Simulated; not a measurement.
Species: Am III. Configuration: [Rn] 5f7. Method: Dirac Kohn-Sham, PBE, spin-unpolarised, spherical densities, finite nucleus; open shells fill j = l - 1/2 first; Fermi nuclear charge, rms radius 5.9048 fm; computed with a radial shooting solver on a logarithmic mesh with Libxc functionals.

Normalised radial functions P(r) = r R(r) (large component), r in bohr:

r	5d3/2	6s1/2
0.0007101	0.0000	0.0594
0.001103	0.0001	0.0780
0.001726	0.0003	0.0998
0.00268	0.0008	0.1210
0.004161	0.0021	0.1350
0.006512	0.0059	0.1278
0.01011	0.0165	0.0802
0.01583	0.0456	-0.0238
0.02457	0.1158	-0.1530
0.03816	0.2572	-0.1958
0.05972	0.4531	-0.0057
0.09273	0.4894	0.2675
0.144	0.0279	0.0873
0.2254	-0.6729	-0.3845
0.3499	-0.3524	0.0558
0.5477	0.9356	0.5495
0.8504	1.2206	-0.4161
1.32	0.5009	-1.0221
2.067	0.0693	-0.4894
3.209	0.0026	-0.0741
5.022	0.0000	-0.0024

5d3/2: eigenvalue -129.62 eV, 2 radial nodes at r = 0.146, 0.398 bohr, <r> = 0.810 bohr, 90 % of the charge inside 1.18 bohr. 6s1/2: eigenvalue -63.764 eV, 5 radial nodes at r = 0.0145, 0.0602, 0.155, 0.340, 0.734 bohr, <r> = 1.39 bohr, 90 % of the charge inside 1.98 bohr.

Timing: the calculation behind this needed 0.18 s on one thread (processor not recorded).
